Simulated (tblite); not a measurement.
Planning a tight-binding relaxation on `CC(C)(C)[AsH][CH2][AlH][F]`.

Method: GFN2-xTB geometry optimisation, gas phase (tblite 0.8.0). Work: L-BFGS relaxation. The input is one job of a driver script: a line of settings, then coordinates in Å.

Command:
```bash
OMP_NUM_THREADS=1 python probes_run.py task.json out
```

Input:
```
{"job": {"kind": "relax", "xc": "GFN2-xTB", "basis": "xTB"}, "charge": 0, "multiplicity": 1}
C     -1.976500     0.281700     1.447800
C     -1.013200    -0.032900     0.297800
C     -1.366400    -1.399800    -0.304500
C     -1.097700     1.074100    -0.769900
As     0.821700    -0.154200     1.111100
C      1.859400    -0.087000    -0.576900
Al     3.793000    -0.305200    -0.142800
F      4.613800     0.873000     0.957600
H     -3.025600     0.328000     1.075300
H     -1.934600    -0.496600     2.242700
H     -1.735100     1.262000     1.907200
H     -1.304400    -2.203100     0.457200
H     -0.697400    -1.646200    -1.135000
H     -2.410600    -1.380100    -0.704600
H     -0.718200     2.038100    -0.359200
H     -2.153900     1.215900    -1.068300
H     -0.513600     0.800100    -1.662900
H      0.941300     1.385100     1.330100
H      1.736900     0.897900    -1.068700
H      1.563600    -0.904900    -1.247700
H      4.608300    -1.528700    -0.745300
```

Hardware: an Arm Neoverse N1 with one thread (shared host).

Problem. Which is nearest to the wall time?
A. 37 s
B. 0.58 s
C. 4.7 s

Solution. C. The run took 4.7 s. The run took 287 evaluations, 16 ms each.

Problem. At this speed, how long would 100 such jobs take on 32 cores, one job a core?

Solution. 100/32 gives 4 rounds of 4.7 s, about 19 s of wall time and 0.13 core-hours, if the jobs don't slow each other.

The host was shared with other jobs, so the times are rough.

The run converged: energy lowered by 17.0 kcal/mol over 286 steps; largest atomic force 0.010 eV/Å at the end.
